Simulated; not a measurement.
Reactions of `CC(=O)C(C)C(C)=O`.

Calculated with an electronic-structure code (gas phase, PBE0-D4/def2-TZVP geometries, no zero-point term in ΔE). CCSD(T)/CBS adds triple-zeta CCSD(T) − MP2 to the extrapolated MP2 energy (def2 sets, frozen cores). This one scheme is used for every species. DFT in def2-TZVPP. For Ga, Ge outer-core shells are correlated without core-valence functions, which leaves a few kJ/mol of doubt a bond. Scalar relativity is left out up to krypton. One conformer a species, not always the lowest.

| reaction | CCSD(T)/CBS(def2) (kcal/mol) |
| --- | --- |
| `CC(=O)C(C)C(C)=O` + `[OH][Ga]([OH])[SH]` → `C[O][Ga]([OH])[SH]` + `CC(=O)CC(C)=O` | ? |
| `CC(=O)C(C)C(C)=O` + H₂O → `CC(=O)O` + `CCC(C)=O` | -9.1 |
| `CC(=O)C(C)C(C)=O` + H–F → `CC(=O)F` + `CCC(C)=O` | -3.3 |
| `CC(=O)C(C)C(C)=O` + `BC(O)[SiH3]` → `BC([SiH3])OC` + `CC(=O)CC(C)=O` | ? |
| `CC(=O)C(C)C(C)=O` + `C=CCO` → `C=CCOC(C)=O` + `CCC(C)=O` | -12.2 |
| `CC(=O)C(C)C(C)=O` + `[OH][GeH3]` → `CC(=O)[O][GeH3]` + `CCC(C)=O` | -13.4 |

Q: Fill in the missing values. (Best estimate.)

A: The calculation gave: `CC(=O)C(C)C(C)=O` + `[OH][Ga]([OH])[SH]` → `C[O][Ga]([OH])[SH]` + `CC(=O)CC(C)=O`: +15.8 kcal/mol; `CC(=O)C(C)C(C)=O` + `BC(O)[SiH3]` → `BC([SiH3])OC` + `CC(=O)CC(C)=O`: +11.4 kcal/mol.

Largest T1 diagnostic: 0.015, for `CC(=O)CC(C)=O`.

Wall times of runs on species here: PBE0-D4/def2-TZVP vibrational analysis (10 runs), 0.8 s to 3.7 min each. They ran on 2 to 8 threads of various Arm Neoverse and Intel Xeon processors (where recorded). Some shared hosts; development build.
